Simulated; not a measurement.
Reaction (redistribution): `COB(C)[SeH]` + `C#[C][AlH2]` → `CO[B](C)[AlH2]` + `C#C[SeH]`

Program: an electronic-structure code. Geometries: PBE0-D4/def2-TZVP. ΔE: electronic, gas phase. CCSD(T)/CBS adds triple-zeta CCSD(T) − MP2 to the extrapolated MP2 energy (def2 sets, frozen cores). Functionals use def2-TZVPP. B3LYP here is the variant with VWN-RPA as its local correlation; programs differ in this. For Se outer-core shells are correlated without core-valence functions, which leaves a few kJ/mol of doubt a bond. Scalar relativity is left out up to krypton. Each species was taken in one conformer, which may not be the lowest.

`COB(C)[SeH]`:

Cartesian coordinates in Å:
```
C 0.423 -1.787 0.992
O 0.595 -0.881 -0.078
B -0.066 0.292 -0.165
C 0.191 1.230 -1.390
Se -1.339 0.772 1.268
H -0.614 -2.132 1.048
H 0.697 -1.323 1.944
H 1.073 -2.642 0.812
H 0.925 0.797 -2.073
H 0.557 2.209 -1.065
H -0.733 1.413 -1.946
H -1.706 2.052 0.653
```

`C#[C][AlH2]`:

Cartesian coordinates in Å:
```
C -1.709 -0.503 0.445
C -0.582 -0.171 0.150
Al 1.192 0.351 -0.310
H -2.702 -0.795 0.703
H 2.405 -0.472 0.280
H 1.396 1.590 -1.268
```

`CO[B](C)[AlH2]`:

Z-matrix (Å, degrees):
```
C
O 1 1.404
H 1 1.092 2 109.4
H 1 1.099 2 111.7 3 -120.3
H 1 1.092 2 109.4 3 119.3
B 2 1.355 1 124.3 3 120.4
Al 6 2.168 2 123.4 1 -0.1
C 6 1.573 2 115.9 1 179.8
H 7 1.598 6 122.2 2 -91.1
H 7 1.598 6 122.2 2 92.9
H 8 1.096 6 110.9 2 123.2
H 8 1.097 6 110.5 2 -120.2
H 8 1.094 6 112.9 2 1.2
```

`C#C[SeH]`:

Cartesian coordinates in Å:
```
C -0.209 0.250 -1.264
C -0.216 0.098 -0.070
Se -0.362 -0.077 1.738
H -0.193 0.381 -2.320
H 0.981 -0.651 1.916
```

| level | ΔE (eV) | difference from CCSD(T)/CBS |
| --- | --- | --- |
| PBE-D4 | 2.06 | -0.28 |
| r2SCAN-D4 | 2.29 | -0.05 |
| PBE0-D4 | 2.15 | -0.19 |
| B3LYP-D4 | 2.21 | -0.13 |
| ωB97X-V | 2.22 | -0.12 |
| ωB97M-V | 2.28 | -0.06 |
| B2PLYP | 2.27 | -0.07 |
| PBE | 2.04 | -0.30 |
| r2SCAN | 2.28 | -0.06 |
| PBE0 | 2.14 | -0.20 |
| B3LYP | 2.17 | -0.17 |
| HF/def2-TZVPP | 2.39 | 0.05 |
| MP2/def2-TZVPP | 2.40 | 0.06 |
| SCS-MP2/def2-TZVPP | 2.34 | 0.00 |
| CCSD/def2-TZVPP | 2.30 | -0.04 |
| CCSD(T)/def2-TZVPP | 2.29 | -0.05 |
| HF/def2-QZVPP | 2.38 | 0.04 |
| MP2/def2-QZVPP | 2.42 | 0.08 |
| SCS-MP2/def2-QZVPP | 2.36 | 0.02 |
| HF/CBS(def2) | 2.38 | 0.04 |
| MP2/CBS(def2) | 2.44 | 0.10 |
| CCSD/CBS(def2) | 2.34 | 0.00 |
| CCSD(T)/CBS | 2.34 | 0 |

Largest T1 diagnostic among the species: 0.013.

From PBE to PBE0 (25 % exact exchange), in def2-TZVPP and without D4, ΔE moves by +0.10 eV. The D4 term adds +0.03 eV with B3LYP and +0.02 eV with PBE0; it sums over pairs of atoms, weighted by their polarisabilities, and B3LYP, whose exchange is more repulsive, gets the larger term.

CCSD(T)/CBS has its own doubt, a few kJ/mol and more with outer-core shells, so smaller differences from it don't rank the levels.

Wall-clock times of runs on species here (5 to 13 atoms): PBE-D4/def2-TZVPP single point (4 runs), 1.4 to 3 s each on 2 to 4 threads; B3LYP-D4/def2-TZVPP single point (4 runs), 1.8 to 5.5 s each on 2 to 4 threads; B97M-V/def2-TZVPP single point (2 runs), 4 to 4.5 s each on 2 threads; wB97M-V/def2-TZVPP single point (4 runs), 5.5 to 14 s each on 2 to 4 threads; PBE0-D4/def2-TZVP relaxation (4 runs), 7.5 to 52 s each on 2 to 4 threads; CCSD(T)/def2-TZVPP single point (4 runs), 8 s to 4.9 min each on 2 to 4 threads. They ran on various AMD EPYC and Arm Neoverse processors (where recorded). Some hosts were shared, so the times are rough. The program was a development build.
